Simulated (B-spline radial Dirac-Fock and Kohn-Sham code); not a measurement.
## 6s photoionisation of No⁷⁺ near threshold

System: the No⁷⁺ ion, configuration [Rn] 5f9. The computed 6s threshold is 176.9 eV; without correlation, outer thresholds are uncertain by 1 to 2 eV. With an open shell the threshold is an average over the terms of the final ion.

Model: independent-particle photoionisation in a Dirac-Hartree-Slater potential with a Latter tail, all multipoles, thresholds from Dirac-Fock ΔSCF. Program: a B-spline atomic structure program. Interchannel coupling and autoionising resonances are not included, so magnitudes near threshold are approximate.

| kinetic energy (eV) | σ (Mb) | β |
| --- | --- | --- |
| 1.5 | 0.0638 | -0.69 |
| 1.9 | 0.0636 | -0.69 |
| 2.3 | 0.0633 | -0.68 |
| 2.9 | 0.0629 | -0.68 |
| 3.7 | 0.0625 | -0.68 |
| 4.6 | 0.0619 | -0.67 |
| 5.7 | 0.0612 | -0.67 |
| 7.2 | 0.0604 | -0.66 |
| 9.0 | 0.0594 | -0.65 |
| 11.2 | 0.0582 | -0.63 |
| 14.0 | 0.0567 | -0.61 |
| 17.5 | 0.0548 | -0.59 |
| 21.9 | 0.0525 | -0.58 |
| 27.4 | 0.0501 | -0.56 |
| 34.2 | 0.0477 | -0.51 |
| 42.8 | 0.0448 | -0.46 |
| 53.5 | 0.0417 | -0.40 |
| 66.9 | 0.0383 | -0.32 |
| 83.7 | 0.0348 | -0.22 |
| 104.7 | 0.0313 | -0.11 |
| 130.9 | 0.0278 | 0.02 |
| 163.6 | 0.0243 | 0.16 |
| 204.6 | 0.0209 | 0.30 |
| 255.8 | 0.0175 | 0.43 |
| 319.9 | 0.0144 | 0.54 |
| 400.0 | 0.0118 | 0.66 |

The cross section shows no minimum in this range. It is largest at the lowest energy, 0.0638 Mb. β ranges from -0.69 (at 1.5 eV) to 0.66.

Run: 5.3 s of CPU time on 1 thread of Neoverse-V1 (shared host), peak memory 0.42 GiB.
